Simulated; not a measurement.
# Nudged elastic band run: ClF$_{2}$H$_{5}$O$_{2}$PTa

input.yaml

```yaml
crystal:
  periodic: [false, false, false]
  atoms:
    - { symbol: Ta, position_ang: [-0.143043, -0.46083, -0.107774] }
    - { symbol: F, position_ang: [1.461283, -1.442577, -0.393357] }
    - { symbol: F, position_ang: [0.909056, 0.612831, 1.051654] }
    - { symbol: Cl, position_ang: [-0.425805, -0.525653, -2.442963] }
    - { symbol: O, position_ang: [-1.524357, 0.839739, 0.010627] }
    - { symbol: H, position_ang: [-1.983755, 1.681833, -0.126037] }
    - { symbol: O, position_ang: [-1.049853, -1.870636, 0.763612] }
    - { symbol: H, position_ang: [-1.959565, -1.856761, 1.113425] }
    - { symbol: P, position_ang: [2.052807, 2.997889, -1.758942] }
    - { symbol: H, position_ang: [1.562465, 1.80452, -2.403003] }
    - { symbol: H, position_ang: [0.723141, 3.412068, -1.378852] }
    - { symbol: H, position_ang: [2.263123, 2.314777, -0.50769] }
basis:
  gaussian: { orbitals: def2-SVP }
hamiltonian:
  xc: pbe
neb:
  order_check: false
  images: 9
  f_tol: 0.03
  max_iterations: 60
  final_atoms:
    - { symbol: Ta, position_ang: [-0.37994979, 0.43969792, -0.21752937] }
    - { symbol: F, position_ang: [1.72733826, -0.65677712, -0.20364516] }
    - { symbol: F, position_ang: [0.36995491, 1.30738213, 1.30565006] }
    - { symbol: Cl, position_ang: [-0.58162129, -0.40652786, -2.43186186] }
    - { symbol: O, position_ang: [-1.9810623, 1.40846102, -0.23253361] }
    - { symbol: H, position_ang: [-2.93188706, 1.39787053, -0.42448008] }
    - { symbol: O, position_ang: [-0.69881385, -1.24009907, 0.61236607] }
    - { symbol: H, position_ang: [-0.12018083, -2.01023261, 0.7644064] }
    - { symbol: P, position_ang: [1.5599573, 1.82144626, -1.35218623] }
    - { symbol: H, position_ang: [1.13590876, 2.25559818, -2.64280093] }
    - { symbol: H, position_ang: [1.62014137, 3.06790657, -0.65539375] }
    - { symbol: H, position_ang: [2.16571153, 0.12247404, -0.70129155] }
  initial_path:
    images:
      - { positions_ang: [[-0.143043, -0.46083, -0.107774], [1.461283, -1.442577, -0.393357], [0.909056, 0.612831, 1.051654], [-0.425805, -0.525653, -2.442963], [-1.524357, 0.839739, 0.010627], [-1.983755, 1.681833, -0.126037], [-1.049853, -1.870636, 0.763612], [-1.959565, -1.856761, 1.113425], [2.052807, 2.997889, -1.758942], [1.562465, 1.80452, -2.403003], [0.723141, 3.412068, -1.378852], [2.263123, 2.314777, -0.50769]] }
      - { positions_ang: [[-0.11894433, -0.37162447, -0.09146696], [1.62022753, -1.17324921, -0.3202634], [0.72244492, 0.47131753, 1.22174413], [-0.34478285, -0.40302307, -2.45319415], [-1.41341767, 1.0253571, 0.01789022], [-1.87537357, 1.71796771, 0.08610472], [-1.0587142, -1.84161895, 0.59129787], [-1.91589377, -1.83558214, 1.02617442], [1.83083596, 2.82699487, -1.71980293], [1.64662053, 1.78152991, -2.40574132], [0.55580909, 3.26493766, -1.57270939], [2.23668536, 2.04419306, -0.55933323]] }
      - { positions_ang: [[-0.09484566, -0.28241893, -0.07515991], [1.77917206, -0.90392142, -0.2471698], [0.53583385, 0.32980406, 1.39183427], [-0.26376071, -0.28039315, -2.46342529], [-1.30247834, 1.2109752, 0.02515345], [-1.76699214, 1.75410242, 0.29824644], [-1.06757539, -1.8126019, 0.41898374], [-1.87222254, -1.81440329, 0.93892385], [1.60886491, 2.65610075, -1.68066386], [1.73077606, 1.75853981, -2.40847965], [0.38847718, 3.11780732, -1.76656678], [2.21024772, 1.77360913, -0.61097645]] }
      - { positions_ang: [[-0.07074698, -0.1932134, -0.05885287], [1.9381166, -0.63459363, -0.1740762], [0.34922277, 0.18829059, 1.5619244], [-0.18273856, -0.15776322, -2.47365644], [-1.19153901, 1.39659329, 0.03241667], [-1.65861072, 1.79023713, 0.51038815], [-1.07643659, -1.78358485, 0.24666961], [-1.82855131, -1.79322443, 0.85167327], [1.38689387, 2.48520662, -1.64152478], [1.81493159, 1.73554972, -2.41121797], [0.22114527, 2.97067699, -1.96042417], [2.18381007, 1.50302519, -0.66261968]] }
      - { positions_ang: [[-0.04664831, -0.10400787, -0.04254582], [2.09706113, -0.36526584, -0.1009826], [0.16261169, 0.04677713, 1.73201453], [-0.10171642, -0.03513329, -2.48388759], [-1.08059968, 1.58221139, 0.0396799], [-1.55022929, 1.82637184, 0.72252987], [-1.08529779, -1.7545678, 0.07435548], [-1.78488008, -1.77204558, 0.7644227], [1.16492283, 2.3143125, -1.60238571], [1.89908712, 1.71255962, -2.41395629], [0.05381336, 2.82354665, -2.15428156], [2.15737243, 1.23244126, -0.7142629]] }
      - { positions_ang: [[-0.02254964, -0.01480233, -0.02623878], [2.25600566, -0.09593805, -0.027889], [-0.02399938, -0.09473634, 1.90210467], [-0.02069427, 0.08749663, -2.49411874], [-0.96966035, 1.76782949, 0.04694312], [-1.44184786, 1.86250655, 0.93467159], [-1.09415899, -1.72555075, -0.09795865], [-1.74120885, -1.75086672, 0.67717212], [0.94295178, 2.14341837, -1.56324664], [1.98324265, 1.68956953, -2.41669461], [-0.11351855, 2.67641631, -2.34813895], [2.13093479, 0.96185732, -0.76590613]] }
      - { positions_ang: [[-0.09402967, 0.07609772, -0.0644969], [2.15027218, -0.20810587, -0.06304023], [0.05479148, 0.18568735, 1.78281375], [-0.13287968, -0.01130826, -2.48166736], [-1.17194074, 1.6959558, -0.00895222], [-1.7398557, 1.76957935, 0.66284125], [-1.01508996, -1.62846042, 0.0441063], [-1.41700324, -1.8027399, 0.69461898], [1.06635289, 2.07902395, -1.52103456], [1.81377587, 1.80277526, -2.46191588], [0.23321344, 2.75471436, -2.00958991], [2.13789014, 0.79398067, -0.75298321]] }
      - { positions_ang: [[-0.1655097, 0.16699777, -0.10275502], [2.0445387, -0.32027368, -0.09819146], [0.13358234, 0.46611105, 1.66352282], [-0.24506508, -0.11011316, -2.46921599], [-1.37422113, 1.6240821, -0.06484757], [-2.03786354, 1.67665214, 0.39101092], [-0.93602093, -1.53137008, 0.18617124], [-1.09279764, -1.85461308, 0.71206583], [1.18975399, 2.01462952, -1.47882248], [1.64430909, 1.91598099, -2.50713714], [0.57994542, 2.83301241, -1.67104087], [2.14484549, 0.62610401, -0.74006029]] }
      - { positions_ang: [[-0.23698973, 0.25789782, -0.14101313], [1.93880522, -0.43244149, -0.1333427], [0.21237319, 0.74653474, 1.5442319], [-0.35725049, -0.20891806, -2.45676461], [-1.57650152, 1.55220841, -0.12074292], [-2.33587138, 1.58372494, 0.11918059], [-0.85695191, -1.43427974, 0.32823619], [-0.76859204, -1.90648625, 0.72951269], [1.31315509, 1.9502351, -1.4366104], [1.47484231, 2.02918672, -2.5523584], [0.9266774, 2.91131047, -1.33249183], [2.15180083, 0.45822735, -0.72713738]] }
      - { positions_ang: [[-0.30846976, 0.34879787, -0.17927125], [1.83307174, -0.5446093, -0.16849393], [0.29116405, 1.02695844, 1.42494098], [-0.46943589, -0.30772296, -2.44431323], [-1.77878191, 1.48033471, -0.17663826], [-2.63387922, 1.49079774, -0.15264975], [-0.77788288, -1.33718941, 0.47030113], [-0.44438643, -1.95835943, 0.74695954], [1.43655619, 1.88584068, -1.39439831], [1.30537553, 2.14239245, -2.59757967], [1.27340938, 2.98960852, -0.99394279], [2.15875618, 0.2903507, -0.71421446]] }
      - { positions_ang: [[-0.37994979, 0.43969792, -0.21752937], [1.72733826, -0.65677712, -0.20364516], [0.36995491, 1.30738213, 1.30565006], [-0.58162129, -0.40652786, -2.43186186], [-1.9810623, 1.40846102, -0.23253361], [-2.93188706, 1.39787053, -0.42448008], [-0.69881385, -1.24009907, 0.61236607], [-0.12018083, -2.01023261, 0.7644064], [1.5599573, 1.82144626, -1.35218623], [1.13590876, 2.25559818, -2.64280093], [1.62014137, 3.06790657, -0.65539375], [2.16571153, 0.12247404, -0.70129155]] }
```

Run as:

```bash
$ dft run input.yaml --threads 4 --pin off --max-ram 5120MiB --backend cpu --events-out ev --progress --plain --runs-dir out
```

Output, in part (warnings, iteration lines, the closing report on the highest movable image, with atoms numbered from 0):

```
NEB end point (image 0): max|allowed force component| = 2.363e-2 eV/Å (the criterion of neb.relax_end_points is 1.000e-2)
NEB end point (image 10): max|allowed force component| = 2.799e-2 eV/Å (the criterion of neb.relax_end_points is 1.000e-2)
NEB iter   1: max|band force component| = 5.221e1 eV/Å  barrier→ = 16.3309 eV  barrier← = 15.2681 eV  Δτ_max = 0.2000 Å  (774 SCF iters)
NEB iter   2: max|band force component| = 1.485e1 eV/Å  barrier→ = 5.1225 eV  barrier← = 4.0596 eV  Δτ_max = 0.2000 Å  (362 SCF iters)
NEB iter   3: max|band force component| = 8.794e0 eV/Å  barrier→ = 3.0217 eV  barrier← = 1.9589 eV  Δτ_max = 0.2000 Å  (338 SCF iters)
NEB iter   4: max|band force component| = 2.257e0 eV/Å  barrier→ = 2.4624 eV  barrier← = 1.3996 eV  Δτ_max = 0.2000 Å  (337 SCF iters)
NEB iter   5: max|band force component| = 1.853e0 eV/Å  barrier→ = 2.0102 eV  barrier← = 0.9474 eV  Δτ_max = 0.2000 Å  (319 SCF iters)
NEB iter   6: max|band force component| = 1.943e0 eV/Å  barrier→ = 1.8380 eV  barrier← = 0.7751 eV  Δτ_max = 0.1027 Å  (312 SCF iters)
NEB iter   7: max|band force component| = 1.334e0 eV/Å  barrier→ = 1.7015 eV  barrier← = 0.6387 eV  Δτ_max = 0.2000 Å  (312 SCF iters)
NEB iter   8: max|band force component| = 2.006e0 eV/Å  barrier→ = 1.5509 eV  barrier← = 0.4881 eV  Δτ_max = 0.1003 Å  (317 SCF iters)
NEB iter   9: max|band force component| = 1.494e0 eV/Å  barrier→ = 1.4970 eV  barrier← = 0.4342 eV  Δτ_max = 0.1013 Å  (304 SCF iters)
NEB iter  10: max|band force component| = 9.955e-1 eV/Å  barrier→ = 1.4584 eV  barrier← = 0.3956 eV  Δτ_max = 0.2000 Å  (299 SCF iters)
NEB iter  11: max|band force component| = 5.938e-1 eV/Å  barrier→ = 1.4512 eV  barrier← = 0.3884 eV  Δτ_max = 0.2000 Å  (316 SCF iters)
NEB iter  12: max|band force component| = 4.658e-1 eV/Å  barrier→ = 1.3747 eV  barrier← = 0.3118 eV  CI = image 7  Δτ_max = 0.2000 Å  (318 SCF iters)
NEB iter  13: max|band force component| = 5.271e-1 eV/Å  barrier→ = 1.4019 eV  barrier← = 0.3391 eV  CI = image 7  Δτ_max = 0.1001 Å  (332 SCF iters)
NEB iter  14: max|band force component| = 3.830e-1 eV/Å  barrier→ = 1.3614 eV  barrier← = 0.2986 eV  CI = image 7  Δτ_max = 0.2000 Å  (302 SCF iters)
NEB iter  15: max|band force component| = 4.120e-1 eV/Å  barrier→ = 1.3212 eV  barrier← = 0.2583 eV  CI = image 7  Δτ_max = 0.1008 Å  (320 SCF iters)
NEB iter  16: max|band force component| = 2.209e-1 eV/Å  barrier→ = 1.3027 eV  barrier← = 0.2398 eV  CI = image 7  Δτ_max = 0.1006 Å  (293 SCF iters)
NEB iter  17: max|band force component| = 2.061e-1 eV/Å  barrier→ = 1.2905 eV  barrier← = 0.2276 eV  CI = image 7  Δτ_max = 0.1002 Å  (290 SCF iters)
NEB iter  18: max|band force component| = 3.526e-1 eV/Å  barrier→ = 1.2873 eV  barrier← = 0.2244 eV  CI = image 7  Δτ_max = 0.0504 Å  (296 SCF iters)
NEB iter  19: max|band force component| = 1.747e-1 eV/Å  barrier→ = 1.2842 eV  barrier← = 0.2213 eV  CI = image 7  Δτ_max = 0.1006 Å  (286 SCF iters)
NEB iter  20: max|band force component| = 3.634e-1 eV/Å  barrier→ = 1.2807 eV  barrier← = 0.2178 eV  CI = image 7  Δτ_max = 0.0507 Å  (304 SCF iters)
NEB iter  21: max|band force component| = 1.362e-1 eV/Å  barrier→ = 1.2791 eV  barrier← = 0.2162 eV  CI = image 7  Δτ_max = 0.1007 Å  (288 SCF iters)
NEB iter  22: max|band force component| = 2.857e-1 eV/Å  barrier→ = 1.2772 eV  barrier← = 0.2144 eV  CI = image 7  Δτ_max = 0.0504 Å  (299 SCF iters)
NEB iter  23: max|band force component| = 1.104e-1 eV/Å  barrier→ = 1.2766 eV  barrier← = 0.2137 eV  CI = image 7  Δτ_max = 0.0999 Å  (287 SCF iters)
NEB iter  24: max|band force component| = 1.388e-1 eV/Å  barrier→ = 1.2762 eV  barrier← = 0.2133 eV  CI = image 7  Δτ_max = 0.0501 Å  (291 SCF iters)
NEB iter  25: max|band force component| = 8.880e-2 eV/Å  barrier→ = 1.2758 eV  barrier← = 0.2129 eV  CI = image 7  Δτ_max = 0.0501 Å  (292 SCF iters)
NEB iter  26: max|band force component| = 2.058e-1 eV/Å  barrier→ = 1.2754 eV  barrier← = 0.2126 eV  CI = image 7  Δτ_max = 0.0250 Å  (292 SCF iters)
NEB iter  27: max|band force component| = 8.560e-2 eV/Å  barrier→ = 1.2751 eV  barrier← = 0.2123 eV  CI = image 7  Δτ_max = 0.0501 Å  (290 SCF iters)
NEB iter  28: max|band force component| = 1.625e-1 eV/Å  barrier→ = 1.2748 eV  barrier← = 0.2119 eV  CI = image 7  Δτ_max = 0.0250 Å  (290 SCF iters)
NEB iter  29: max|band force component| = 6.074e-2 eV/Å  barrier→ = 1.2745 eV  barrier← = 0.2117 eV  CI = image 7  Δτ_max = 0.0250 Å  (290 SCF iters)
NEB iter  30: max|band force component| = 5.513e-2 eV/Å  barrier→ = 1.2744 eV  barrier← = 0.2115 eV  CI = image 7  Δτ_max = 0.0251 Å  (288 SCF iters)
NEB iter  31: max|band force component| = 8.510e-2 eV/Å  barrier→ = 1.2742 eV  barrier← = 0.2114 eV  CI = image 7  Δτ_max = 0.0125 Å  (290 SCF iters)
NEB iter  32: max|band force component| = 5.957e-2 eV/Å  barrier→ = 1.2741 eV  barrier← = 0.2112 eV  CI = image 7  Δτ_max = 0.0125 Å  (281 SCF iters)
NEB iter  33: max|band force component| = 8.595e-2 eV/Å  barrier→ = 1.2740 eV  barrier← = 0.2111 eV  CI = image 7  Δτ_max = 0.0063 Å  (289 SCF iters)
NEB iter  34: max|band force component| = 6.300e-2 eV/Å  barrier→ = 1.2739 eV  barrier← = 0.2110 eV  CI = image 7  Δτ_max = 0.0063 Å  (287 SCF iters)
NEB iter  35: max|band force component| = 6.197e-2 eV/Å  barrier→ = 1.2738 eV  barrier← = 0.2109 eV  CI = image 7  Δτ_max = 0.0125 Å  (293 SCF iters)
NEB iter  36: max|band force component| = 6.214e-2 eV/Å  barrier→ = 1.2737 eV  barrier← = 0.2108 eV  CI = image 7  Δτ_max = 0.0125 Å  (293 SCF iters)
NEB iter  37: max|band force component| = 6.276e-2 eV/Å  barrier→ = 1.2736 eV  barrier← = 0.2107 eV  CI = image 7  Δτ_max = 0.0125 Å  (290 SCF iters)
NEB iter  38: max|band force component| = 6.155e-2 eV/Å  barrier→ = 1.2734 eV  barrier← = 0.2106 eV  CI = image 7  Δτ_max = 0.0125 Å  (282 SCF iters)
NEB iter  39: max|band force component| = 6.245e-2 eV/Å  barrier→ = 1.2734 eV  barrier← = 0.2105 eV  CI = image 7  Δτ_max = 0.0125 Å  (292 SCF iters)
NEB iter  40: max|band force component| = 5.988e-2 eV/Å  barrier→ = 1.2733 eV  barrier← = 0.2105 eV  CI = image 7  Δτ_max = 0.0125 Å  (286 SCF iters)
NEB iter  41: max|band force component| = 5.873e-2 eV/Å  barrier→ = 1.2733 eV  barrier← = 0.2104 eV  CI = image 7  Δτ_max = 0.0251 Å  (288 SCF iters)
NEB iter  42: max|band force component| = 1.045e-1 eV/Å  barrier→ = 1.2732 eV  barrier← = 0.2103 eV  CI = image 7  Δτ_max = 0.0125 Å  (293 SCF iters)
NEB iter  43: max|band force component| = 5.083e-2 eV/Å  barrier→ = 1.2731 eV  barrier← = 0.2103 eV  CI = image 7  Δτ_max = 0.0251 Å  (293 SCF iters)
NEB iter  44: max|band force component| = 6.630e-2 eV/Å  barrier→ = 1.2731 eV  barrier← = 0.2102 eV  CI = image 7  Δτ_max = 0.0126 Å  (293 SCF iters)
NEB iter  45: max|band force component| = 4.794e-2 eV/Å  barrier→ = 1.2730 eV  barrier← = 0.2102 eV  CI = image 7  Δτ_max = 0.0251 Å  (290 SCF iters)
NEB iter  46: max|band force component| = 5.105e-2 eV/Å  barrier→ = 1.2730 eV  barrier← = 0.2101 eV  CI = image 7  Δτ_max = 0.0251 Å  (290 SCF iters)
NEB iter  47: max|band force component| = 5.087e-2 eV/Å  barrier→ = 1.2729 eV  barrier← = 0.2100 eV  CI = image 7  Δτ_max = 0.0125 Å  (291 SCF iters)
NEB iter  48: max|band force component| = 5.273e-2 eV/Å  barrier→ = 1.2728 eV  barrier← = 0.2100 eV  CI = image 7  Δτ_max = 0.0125 Å  (296 SCF iters)
NEB iter  49: max|band force component| = 5.408e-2 eV/Å  barrier→ = 1.2728 eV  barrier← = 0.2099 eV  CI = image 7  Δτ_max = 0.0250 Å  (293 SCF iters)
NEB iter  50: max|band force component| = 5.469e-2 eV/Å  barrier→ = 1.2727 eV  barrier← = 0.2099 eV  CI = image 7  Δτ_max = 0.0250 Å  (289 SCF iters)
NEB iter  51: max|band force component| = 4.809e-2 eV/Å  barrier→ = 1.2727 eV  barrier← = 0.2098 eV  CI = image 7  Δτ_max = 0.0501 Å  (291 SCF iters)
NEB iter  52: max|band force component| = 3.547e-2 eV/Å  barrier→ = 1.2726 eV  barrier← = 0.2098 eV  CI = image 7  Δτ_max = 0.0501 Å  (293 SCF iters)
NEB iter  53: max|band force component| = 4.020e-2 eV/Å  barrier→ = 1.2726 eV  barrier← = 0.2097 eV  CI = image 7  Δτ_max = 0.0250 Å  (294 SCF iters)
NEB iter  54: max|band force component| = 8.493e-2 eV/Å  barrier→ = 1.2725 eV  barrier← = 0.2097 eV  CI = image 7  Δτ_max = 0.0125 Å  (282 SCF iters)
NEB iter  55: max|band force component| = 4.186e-2 eV/Å  barrier→ = 1.2725 eV  barrier← = 0.2096 eV  CI = image 7  Δτ_max = 0.0251 Å  (279 SCF iters)
NEB iter  56: max|band force component| = 5.692e-2 eV/Å  barrier→ = 1.2724 eV  barrier← = 0.2096 eV  CI = image 7  Δτ_max = 0.0126 Å  (293 SCF iters)
NEB iter  57: max|band force component| = 6.660e-2 eV/Å  barrier→ = 1.2724 eV  barrier← = 0.2095 eV  CI = image 7  Δτ_max = 0.0063 Å  (291 SCF iters)
NEB iter  58: max|band force component| = 3.904e-2 eV/Å  barrier→ = 1.2723 eV  barrier← = 0.2095 eV  CI = image 7  Δτ_max = 0.0063 Å  (290 SCF iters)
NEB iter  59: max|band force component| = 2.708e-2 eV/Å  barrier→ = 1.2723 eV  barrier← = 0.2094 eV  CI = image 7  Δτ_max = 0.0000 Å  (590 SCF iters)
Total energy: -32946.99926428 eV, -1210.7798906841 hartree
Atom 0 at    -0.293514     0.293531    -0.324927 Å, force    -0.004524    -0.001804    -0.003371 eV/Å
Atom 1 at     1.654417    -0.664711    -0.170130 Å, force     0.000319     0.000661     0.001071 eV/Å
Atom 2 at     0.302754     1.194349     1.253265 Å, force     0.002209     0.000703    -0.001649 eV/Å
Atom 3 at    -0.385991    -0.477534    -2.564625 Å, force    -0.001255    -0.001092    -0.001067 eV/Å
Atom 4 at    -1.855527     1.318412    -0.429108 Å, force     0.005358     0.002785     0.010205 eV/Å
Atom 5 at    -2.526258     1.976248    -0.196402 Å, force    -0.002715    -0.002460    -0.007269 eV/Å
Atom 6 at    -0.813645    -1.325013     0.506769 Å, force     0.000021    -0.000099    -0.000454 eV/Å
Atom 7 at    -0.240558    -2.079753     0.745866 Å, force    -0.000134     0.000102    -0.000023 eV/Å
Atom 8 at     1.818606     1.911817    -1.346068 Å, force     0.000606     0.001927     0.003167 eV/Å
Atom 9 at     0.989027     2.094761    -2.491592 Å, force    -0.000941    -0.000749     0.000745 eV/Å
Atom 10 at     1.286699     2.915304    -0.480605 Å, force     0.000750     0.001572    -0.000264 eV/Å
Atom 11 at     1.949489     0.349789    -0.681742 Å, force     0.000305    -0.001546    -0.001091 eV/Å
Dipole moment:    -0.388066     0.241766     0.194435 e Å
```

The forces met the threshold. Beside the main top the profile has a ripple of under 15 meV (maxima at images 3, 7), which may be a very shallow well or noise. A structure lower than the first end lies on the path between it and the top, so the climb from that side starts below the end, which may itself be a saddle point or a shallow side well. A vibrational analysis at the climbing image gives 2 clearly imaginary modes (525i, 44i cm⁻¹): a point of higher order. A lower path may pass nearby, or the ends, which weren't checked, may share the extra mode. The orbitals stay closed-shell, which can raise the energy where a bond breaks towards radicals; this wasn't checked here.

Final band (atoms are numbered from 1 in the order of the input):

```tsv
image	path coordinate (Å)	energy (kcal/mol)	P9–H12 (Å)	Ta1–P9 (Å)
0	0.00	0.0	1.44	4.42
1	1.16	0.1	1.44	4.43
2	2.32	0.1	1.44	4.36
3	3.47	0.2	1.44	4.58
4	4.62	0.1	1.44	4.61
5	5.78	-0.3	1.44	4.26
6	6.93	3.3	1.44	3.61
7	8.08	29.3	1.70	2.85
8	8.57	25.4	1.89	2.65
9	9.06	24.7	1.93	2.64
10	9.55	24.5	1.92	2.64
```

Time of the run: 7.9 min on 4 threads of AMD EPYC 9R45 96-Core Processor (Zen 5), with other jobs on the host, peak memory 0.28 GiB.
